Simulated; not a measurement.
## Four-centre ligand exchange

Start structure (C₂H₁₁NSi, closed shell), relaxed at PBE0-D4/def2-TZVP:

Si1  (0.381, 1.688, 0.378)
N2  (-0.129, 0.115, -0.092)
C3  (0.170, -0.394, -1.409)
C4  (-1.291, -0.494, 0.509)
H5  (-0.432, 2.813, -0.183)
H6  (0.294, 1.772, 1.859)
H7  (1.779, 1.873, -0.091)
H8  (1.463, -1.562, 1.034)
H9  (1.801, -2.192, 1.258)
H10  (0.331, -1.479, -1.371)
H11  (-0.638, -0.204, -2.131)
H12  (1.083, 0.063, -1.797)
H13  (-1.158, -1.580, 0.583)
H14  (-2.211, -0.311, -0.066)
H15  (-1.444, -0.109, 1.520)
(Å)

The step: C₂H₉NSi (CN(C)[SiH3]) + H₂ → C₂H₇N (CNC) + SiH₄; bonds formed: Si1–H9, N2–H8; bonds broken: Si1–N2, H8–H9. Computed with an electronic-structure code (basis: def2-TZVPP and def2-QZVPP); correlated methods freeze the cores. Extrapolation: Hartree–Fock as exp(−7.88 √X), correlation as X^−2.97. Energies below are by CCSD(T) at an estimated basis limit (MP2 extrapolated from triple and quadruple zeta, plus CCSD(T) − MP2 in triple zeta).

(1) What are the electronic barrier and the energy of the step, from the start structure to the end structure? (To be estimated.)

T1 diagnostic: at most 0.012.

## Answers

(1) The calculation gives: Barrier 186.9 kJ/mol; step energy 11.7 kJ/mol (uphill); reverse barrier, their difference, 175.2 kJ/mol. Barrier and step energy count from the start structure, the reverse barrier from the end structure.

The saddle point: One imaginary mode of 1363i cm⁻¹.
```json
{"pair": "Si1–H9", "start (Å)": "4.22", "saddle (Å)": "1.93", "end (Å)": "1.48"}
{"pair": "N2–H8", "start (Å)": "2.57", "saddle (Å)": "1.21", "end (Å)": "1.01"}
{"pair": "Si1–N2", "start (Å)": "1.72", "saddle (Å)": "1.87", "end (Å)": "2.77"}
{"pair": "H8–H9", "start (Å)": "0.75", "saddle (Å)": "1.14", "end (Å)": "2.95"}
```

Zero-point energy (harmonic, PBE0-D4): ZPE is 313.6 kJ/mol at the start and 317.6 kJ/mol at the saddle, so the barrier goes from 186.9 to 191.0 kJ/mol.

For scale, one of the runs: CCSD(T)/def2-TZVPP, 289 basis functions, launched by `dft run in.yaml --threads 8 --pin off --events-out ev --progress --plain --max-ram 19148MiB`. Hardware: 8 CPU threads of an Arm Neoverse V1, shared host. Wall time 2 min; peak host memory 9 GiB.
